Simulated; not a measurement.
Compare A (`C1=C[SiH2]C1`) with its isomer B (`C#CC[SiH3]`).

Isolated molecules relaxed with PBE0-D4/def2-TZVP; ΔE leaves out vibrations. CCSD(T)/CBS adds triple-zeta CCSD(T) − MP2 to the extrapolated MP2 energy (def2 sets, frozen cores). Functionals use def2-TZVPP.

Problem. Which isomer does CCSD(T)/CBS put lower? Give the gap. (Estimate.)

Solution. The program gave: A, by 17.0 kcal/mol.

Problem. Give E(B) − E(A) in kcal/mol with B2PLYP, PBE-D4, CCSD(T)/def2-TZVPP, PBE0-D4, LDA (SPW92), r2SCAN-D4, MP2/def2-TZVPP. (Best estimate.)

Solution. The program gave: B2PLYP 14.8, PBE-D4 19.8, CCSD(T)/def2-TZVPP 16.6, PBE0-D4 21.3, LDA (SPW92) 23.8, r2SCAN-D4 18.8, MP2/def2-TZVPP 16.1. None reverses the order clearly.

Problem. Does the order hold for the free energy at 298.15 K (harmonic terms from PBE0-D4)? (An estimate is asked.)

Solution. The program gave: Yes: G(B) − G(A) = +13.0 kcal/mol.

Largest T1 diagnostic: 0.012.

In def2-TZVPP, CCSD(T) changes the Hartree–Fock value by +3.9 kcal/mol (the triples alone add +0.4 kcal/mol) and MP2 changes it by +3.4 kcal/mol. At CCSD(T), def2-SVP lies −1.4 kcal/mol from the extrapolated value and def2-TZVPP −0.3 kcal/mol.

Wall-clock times of runs on species here (10 atoms): PBE-D4/def2-TZVPP single point (2 runs), 2.1 to 3 s each; PBE0-D4/def2-TZVP vibrational analysis (2 runs), 1.9 to 2.4 min each. They ran on 2 threads of AMD EPYC 9R14 or Arm Neoverse V2. The hosts were shared, so the times are rough. The program was a development build.
